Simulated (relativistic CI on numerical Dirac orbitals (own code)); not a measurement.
## What each ingredient does to the levels of Th15+

Base calculation: Dirac-Coulomb-Breit CI, separate exchange-only KLI orbitals for each configuration, QED by a radiative potential, unscaled Slater integrals.

Configurations in the expansion (outside the closed core [Kr] 4d10): 4f14 5s2 5p6 5d7, 4f14 5s2 5p6 5d6 5f, 4f14 5s2 5p5 5d8, 4f14 5s2 5p6 5d6 6s, 4f14 5s2 5p6 5d6 6p, 4f14 5s2 5p6 5d6 5g, 4f14 5s 5p6 5d8, 4f14 5s2 5p5 5d7 5f, 4f14 5s2 5p6 5d5 5f 6s, 4f14 5s2 5p6 5d5 6s 6p, 4f14 5s2 5p6 5d6 6d, 4f14 5s2 5p5 5d7 5g, 4f14 5s2 5p6 5d6 7s, 4f14 5s 5p6 5d7 5f, 4f14 5s2 5p5 5d7 6s, 4f14 5s2 5p6 5d6 6f, 4f14 5s2 5p6 5d6 7p, 4f14 5s2 5p6 5d6 8s, 4f14 5s2 5p6 5d6 7f, 4f13 5s2 5p6 5d8, 4f14 5s2 5p6 5d5 6s2, 4f14 5s2 5p6 5d4 5f 6s2, 4f14 5s2 5p6 5d4 6s2 6p, 4f14 5s2 5p6 5d4 5g 6s2, 4f14 5p6 5d9, 4f14 5p5 5d10, 4f14 5p6 5d8 6s, 4f14 5p5 5d9 6s. Double excitations out of closed p, d and f shells are left out; levels of such configurations are missing from the list, as are those of other unlisted configurations, and high levels can miss mixing partners. These lack a partner that the ground configuration has and come out too high: 4f14 5s2 5p5 5d7 5f, 4f14 5s2 5p5 5d7 5g, 4f13 5s2 5p6 5d8.

Variants: (1) one mean potential for all configurations; (2) non-relativistic limit. Shifts of the energy above 4f14 5s2 5p6 5d7 4F_9/2, in cm⁻¹, for the lowest level and the first level of each name with at least 55 % of one term (blank where a level changes its place among those of its configuration and J or its character, or is not in the variant):

| Level | Base | Δ(1) | Δ(2) |
| --- | --- | --- | --- |
| 4f14 5s2 5p6 5d7 4F_9/2 | 0 | 0 | 0 |
| 4f14 5s2 5p6 5d7 4F_7/2 | 56131 | -67 | -56131 |
| 4f14 5s2 5p6 5d7 4P_5/2 | 74325 | -93 | -51671 |
| 4f14 5s2 5p6 5d7 2H_11/2 | 83357 | -82 | -51735 |
| 4f14 5s2 5p6 5d7 2G_7/2 | 92380 | -97 | -67018 |
| 4f14 5s2 5p6 5d7 2F_5/2 | 102462 | -113 |  |
| 4f14 5s2 5p6 5d7 2H_9/2 | 142186 | -150 | -110564 |
| 4f14 5s2 5p6 5d7 2F_7/2 | 149451 | -163 | -95022 |
| 4f14 5s2 5p6 5d6 6s 6D_7/2 | 677625 | -661 |  |
| 4f14 5s2 5p6 5d6 6s 4H_13/2 | 702595 | -711 |  |
| 4f14 5s2 5p6 5d6 6s 2I_13/2 | 773704 | -521 |  |
| 4f14 5s2 5p6 5d6 6s 2I_11/2 | 779035 | -468 |  |

At this charge energies of transitions that change n are usually good to better than 1 %, and those within a shell (Δn = 0) to a few per cent. Terms inside the open d or f shell come out 10 to 20 % too wide with unscaled integrals. Levels and lines within the n = 5 or 6 shells can be off by up to 10 % or somewhat more, and those that change n by about 2 %, since core polarisation is missing.

Ionisation energy from the two ground configurations alone: base 336.419 eV. The NIST ASD value (theoretical) is 336 eV.

LS names give the leading component of a level, which can be under half, so a name can repeat, a term be missing and a line seem to break the LS rules.

Cost: 3 timed runs behind this took 6.4 to 8.5 s of wall time each, on one thread of Intel Xeon Platinum 8488C (Sapphire Rapids). The hosts were shared with other jobs.
